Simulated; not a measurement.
Program: an electronic-structure code. Geometries: PBE0-D4/def2-TZVP. ΔE: electronic, gas phase. CCSD(T)/CBS is the MP2 limit (def2-TZVPP, def2-QZVPP) plus CCSD(T) − MP2 in def2-TZVPP, frozen cores. DFT in def2-TZVPP. For Ga outer-core shells are correlated without core-valence functions, which leaves a few kJ/mol of doubt a bond. Scalar relativity is left out up to krypton. Each species was taken in one conformer, which may not be the lowest.

Reaction (redistribution): `N=[CH][AlH2]` + `[OH][GaH][CH2][SiH3]` → `[OH][GaH][CH2][AlH2]` + `N=C[SiH3]`

| level | ΔE (eV) |
| --- | --- |
| PBE-D4 | -0.15 |
| CCSD(T)/def2-TZVPP | -0.11 |

Q: What does CCSD(T)/CBS give? (Best estimate.)

A: Computed: -0.12 eV. The listed levels differ from it by -0.03, 0.01 eV.

Largest T1 diagnostic among the species: 0.014.

CCSD(T)/CBS has its own doubt, a few kJ/mol and more with outer-core shells, so smaller differences from it don't rank the levels.

Wall-clock times of runs on species here: CCSD(T)/def2-TZVPP single point (4 runs), 11 s to 3.2 min each. They ran on 2 to 4 threads of various Arm Neoverse processors. Shared hosts; development build.
